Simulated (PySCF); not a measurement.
Isomers of C8H11OP.

All values: PBE0/pcSseg-1 (PySCF) at GFN2-xTB geometries, gas phase, one conformer each.

Task: Rank by the highest Hirshfeld charge on any atom, highest value first.
A. `[CH2:1]=[CH:2][c:3]1[p:4][cH:5][o:6][c:7]1[CH:8]([CH3:9])[CH3:10]` with C1–C2–C3–P4 0°, O6–C7–C8–C9 -67°
B. `[CH3:1][CH2:2][c:3]1[cH:4][o:5][c:6]([CH:7]2[CH2:8][CH2:9]2)[p:10]1` with C1–C2–C3–C4 87°, O5–C6–C7–C8 -151°
C. `[CH2:1]=[CH:2][c:3]1[cH:4][c:5]([CH3:6])[pH:7][c:8]1[O:9][CH3:10]` with C1–C2–C3–C4 0°, P7–C8–O9–C10 13°
D. `[CH2:1]=[CH:2][C:3](=[C:4]=[P:5]/[CH:6]=[CH:7]/[CH3:8])[O:9][CH3:10]` with C1–C2–C3–C4 -178°, C4–P5–C6–C7 180°, C2–C3–O9–C10 179°
E. `[CH3:1][P:2]([CH3:3])(=[O:4])[c:5]1[cH:6][cH:7][cH:8][cH:9][cH:10]1` with C1–P2–C5–C6 -124° (dimethylphenyl phosphine oxide)
F. `[CH3:1][C:2](=[O:3])[CH2:4][P:5]1[CH:6]=[CH:7][CH2:8][CH:9]=[CH:10]1` with C1–C2–C4–P5 79°, C2–C4–P5–C6 167°, C4–P5–C6–C7 -134°, C6–C7–C8–C9 35°, C7–C8–C9–C10 -35°, C4–P5–C10–C9 133°

Result: E (+0.438 e), F (+0.168 e), C (+0.119 e), D (+0.101 e), A (+0.078 e), B (+0.060 e).

Task: Rank by dipole moment, highest first.
A. `[CH2:1]=[CH:2][c:3]1[p:4][cH:5][o:6][c:7]1[CH:8]([CH3:9])[CH3:10]` with C1–C2–C3–P4 0°, O6–C7–C8–C9 -67°
B. `[CH:1]#[C:2][CH2:3][P@@:4](=[O:5])([C:6]#[C:7][CH3:8])[CH2:9][CH3:10]` with C2–C3–P4–O5 176°, C3–P4–C9–C10 71°
C. `[CH3:1][CH2:2][c:3]1[cH:4][o:5][c:6]([CH:7]2[CH2:8][CH2:9]2)[p:10]1` with C1–C2–C3–C4 87°, O5–C6–C7–C8 -151°
D. `[CH2:1]=[C:2]([CH3:3])[P:4]([CH3:5])[c:6]1[cH:7][cH:8][cH:9][o:10]1` with C1–C2–P4–C5 -29°, C2–P4–C6–C7 -119°
E. `[CH3:1][C:2](=[O:3])[CH2:4][P:5]1[CH:6]=[CH:7][CH2:8][CH:9]=[CH:10]1` with C1–C2–C4–P5 79°, C2–C4–P5–C6 167°, C4–P5–C6–C7 -134°, C6–C7–C8–C9 35°, C7–C8–C9–C10 -35°, C4–P5–C10–C9 133°
F. `[CH2:1]=[CH:2][c:3]1[cH:4][c:5]([O:6][CH3:7])[pH:8][c:9]1[CH3:10]` with C1–C2–C3–C4 0°, C4–C5–O6–C7 175°

Result: B (4.12 D), E (2.58 D), A (1.85 D), F (1.43 D), D (1.17 D), C (0.89 D).

Task: Rank by LUMO energy, lowest first.
A. `[CH:1]#[C:2][CH2:3][P:4]1[CH2:5][CH2:6][C:7](=[O:8])[CH2:9][CH2:10]1` with C2–C3–P4–C5 169°, C3–P4–C5–C6 -160°, P4–C5–C6–C7 65°, C5–C6–C7–O8 116°, C6–C7–C9–C10 62°
B. `[CH3:1][C:2](=[O:3])[CH2:4][P:5]1[CH:6]=[CH:7][CH2:8][CH:9]=[CH:10]1` with C1–C2–C4–P5 79°, C2–C4–P5–C6 167°, C4–P5–C6–C7 -134°, C6–C7–C8–C9 35°, C7–C8–C9–C10 -35°, C4–P5–C10–C9 133°
C. `[CH:1]#[C:2][CH2:3][P@@:4](=[O:5])([C:6]#[C:7][CH3:8])[CH2:9][CH3:10]` with C2–C3–P4–O5 176°, C3–P4–C9–C10 71°
D. `[CH2:1]=[CH:2][c:3]1[cH:4][c:5]([CH3:6])[pH:7][c:8]1[O:9][CH3:10]` with C1–C2–C3–C4 0°, P7–C8–O9–C10 13°
E. `[OH:1][CH2:2][PH:3][CH2:4][c:5]1[cH:6][cH:7][cH:8][cH:9][cH:10]1` with H–O1–C2–P3 63°, O1–C2–P3–C4 74°, C2–P3–C4–C5 168°, P3–C4–C5–C6 84°
F. `[CH2:1]=[CH:2][c:3]1[cH:4][c:5]([O:6][CH3:7])[pH:8][c:9]1[CH3:10]` with C1–C2–C3–C4 0°, C4–C5–O6–C7 175°

Result: F (-1.13 eV), D (-0.95 eV), B (-0.73 eV), A (-0.58 eV), E (-0.26 eV), C (0.03 eV).

All values together:

```json
{"SMILES": "C#CCP1CCC(=O)CC1", "μ (D)": "1.83", "HOMO (eV)": "-7.13", "LUMO (eV)": "-0.58", "lowest IAO charge (e)": "-0.449 (C)", "highest IAO charge (e)": "+0.500 (P)", "lowest Hirshfeld charge (e)": "-0.237 (O)", "highest Hirshfeld charge (e)": "+0.169 (C)"}
{"SMILES": "CC(=O)CP1C=CCC=C1", "μ (D)": "2.58", "HOMO (eV)": "-6.52", "LUMO (eV)": "-0.73", "lowest IAO charge (e)": "-0.485 (C)", "highest IAO charge (e)": "+0.527 (P)", "lowest Hirshfeld charge (e)": "-0.236 (O)", "highest Hirshfeld charge (e)": "+0.168 (P)"}
{"SMILES": "OCPCc1ccccc1", "μ (D)": "0.86", "HOMO (eV)": "-6.89", "LUMO (eV)": "-0.26", "lowest IAO charge (e)": "-0.542 (O)", "highest IAO charge (e)": "+0.349 (H)", "lowest Hirshfeld charge (e)": "-0.231 (O)", "highest Hirshfeld charge (e)": "+0.163 (H)"}
{"SMILES": "C=Cc1cc(C)[pH]c1OC", "μ (D)": "1.85", "HOMO (eV)": "-5.56", "LUMO (eV)": "-0.95", "lowest IAO charge (e)": "-0.421 (C)", "highest IAO charge (e)": "+0.347 (P)", "lowest Hirshfeld charge (e)": "-0.121 (C)", "highest Hirshfeld charge (e)": "+0.119 (P)"}
{"SMILES": "C#CC[P@@](=O)(C#CC)CC", "μ (D)": "4.12", "HOMO (eV)": "-7.38", "LUMO (eV)": "0.03", "lowest IAO charge (e)": "-0.911 (O)", "highest IAO charge (e)": "+1.556 (P)", "lowest Hirshfeld charge (e)": "-0.396 (O)", "highest Hirshfeld charge (e)": "+0.446 (P)"}
{"SMILES": "C=Cc1pcoc1C(C)C", "μ (D)": "1.85", "HOMO (eV)": "-6.48", "LUMO (eV)": "-0.98", "lowest IAO charge (e)": "-0.417 (C)", "highest IAO charge (e)": "+0.275 (P)", "lowest Hirshfeld charge (e)": "-0.120 (C)", "highest Hirshfeld charge (e)": "+0.078 (C)"}
{"SMILES": "C=Cc1cc(OC)[pH]c1C", "μ (D)": "1.43", "HOMO (eV)": "-5.69", "LUMO (eV)": "-1.13", "lowest IAO charge (e)": "-0.426 (C)", "highest IAO charge (e)": "+0.353 (P)", "lowest Hirshfeld charge (e)": "-0.123 (C)", "highest Hirshfeld charge (e)": "+0.118 (P)"}
{"SMILES": "C=CC(=C=P/C=C/C)OC", "μ (D)": "1.80", "HOMO (eV)": "-6.28", "LUMO (eV)": "-1.61", "lowest IAO charge (e)": "-0.424 (C)", "highest IAO charge (e)": "+0.423 (P)", "lowest Hirshfeld charge (e)": "-0.125 (C)", "highest Hirshfeld charge (e)": "+0.101 (P)"}
{"SMILES": "CCc1coc(C2CC2)p1", "μ (D)": "0.89", "HOMO (eV)": "-6.15", "LUMO (eV)": "-0.62", "lowest IAO charge (e)": "-0.411 (C)", "highest IAO charge (e)": "+0.194 (P)", "lowest Hirshfeld charge (e)": "-0.118 (C)", "highest Hirshfeld charge (e)": "+0.060 (H)"}
{"SMILES": "CC[P@H](=O)c1ccccc1", "μ (D)": "4.10", "HOMO (eV)": "-7.60", "LUMO (eV)": "-0.97", "lowest IAO charge (e)": "-0.926 (O)", "highest IAO charge (e)": "+1.415 (P)", "lowest Hirshfeld charge (e)": "-0.396 (O)", "highest Hirshfeld charge (e)": "+0.410 (P)"}
{"SMILES": "CP(C)(=O)c1ccccc1", "μ (D)": "4.04", "HOMO (eV)": "-7.50", "LUMO (eV)": "-0.84", "lowest IAO charge (e)": "-0.935 (O)", "highest IAO charge (e)": "+1.541 (P)", "lowest Hirshfeld charge (e)": "-0.406 (O)", "highest Hirshfeld charge (e)": "+0.438 (P)"}
{"SMILES": "C=C(C)P(C)c1ccco1", "μ (D)": "1.17", "HOMO (eV)": "-6.63", "LUMO (eV)": "-0.17", "lowest IAO charge (e)": "-0.608 (C)", "highest IAO charge (e)": "+0.523 (P)", "lowest Hirshfeld charge (e)": "-0.167 (C)", "highest Hirshfeld charge (e)": "+0.154 (P)"}
```

Conformers: `[CH:1]#[C:2][CH2:3][P:4]1[CH2:5][CH2:6][C:7](=[O:8])[CH2:9][CH2:10]1` with C2–C3–P4–C5 169°, C3–P4–C5–C6 -160°, P4–C5–C6–C7 65°, C5–C6–C7–O8 116°, C6–C7–C9–C10 62°; `[CH3:1][C:2](=[O:3])[CH2:4][P:5]1[CH:6]=[CH:7][CH2:8][CH:9]=[CH:10]1` with C1–C2–C4–P5 79°, C2–C4–P5–C6 167°, C4–P5–C6–C7 -134°, C6–C7–C8–C9 35°, C7–C8–C9–C10 -35°, C4–P5–C10–C9 133°; `[OH:1][CH2:2][PH:3][CH2:4][c:5]1[cH:6][cH:7][cH:8][cH:9][cH:10]1` with H–O1–C2–P3 63°, O1–C2–P3–C4 74°, C2–P3–C4–C5 168°, P3–C4–C5–C6 84°; `[CH2:1]=[CH:2][c:3]1[cH:4][c:5]([CH3:6])[pH:7][c:8]1[O:9][CH3:10]` with C1–C2–C3–C4 0°, P7–C8–O9–C10 13°; `[CH:1]#[C:2][CH2:3][P@@:4](=[O:5])([C:6]#[C:7][CH3:8])[CH2:9][CH3:10]` with C2–C3–P4–O5 176°, C3–P4–C9–C10 71°; `[CH2:1]=[CH:2][c:3]1[p:4][cH:5][o:6][c:7]1[CH:8]([CH3:9])[CH3:10]` with C1–C2–C3–P4 0°, O6–C7–C8–C9 -67°; `[CH2:1]=[CH:2][c:3]1[cH:4][c:5]([O:6][CH3:7])[pH:8][c:9]1[CH3:10]` with C1–C2–C3–C4 0°, C4–C5–O6–C7 175°; `[CH2:1]=[CH:2][C:3](=[C:4]=[P:5]/[CH:6]=[CH:7]/[CH3:8])[O:9][CH3:10]` with C1–C2–C3–C4 -178°, C4–P5–C6–C7 180°, C2–C3–O9–C10 179°; `[CH3:1][CH2:2][c:3]1[cH:4][o:5][c:6]([CH:7]2[CH2:8][CH2:9]2)[p:10]1` with C1–C2–C3–C4 87°, O5–C6–C7–C8 -151°; `[CH3:1][CH2:2][P@H:3](=[O:4])[c:5]1[cH:6][cH:7][cH:8][cH:9][cH:10]1` with C1–C2–P3–O4 58°, C2–P3–C5–C6 -63°; `[CH3:1][P:2]([CH3:3])(=[O:4])[c:5]1[cH:6][cH:7][cH:8][cH:9][cH:10]1` with C1–P2–C5–C6 -124°; `[CH2:1]=[C:2]([CH3:3])[P:4]([CH3:5])[c:6]1[cH:7][cH:8][cH:9][o:10]1` with C1–C2–P4–C5 -29°, C2–P4–C6–C7 -119°.

Run times: 12 timed runs behind this (PBE0/pcSseg-1 NMR shielding; inputs of 21 atoms) took 37 s to 2.5 min of wall time each (median 80 s), on one thread of various Arm Neoverse and Intel Xeon processors (where recorded). Some hosts were shared with other jobs.
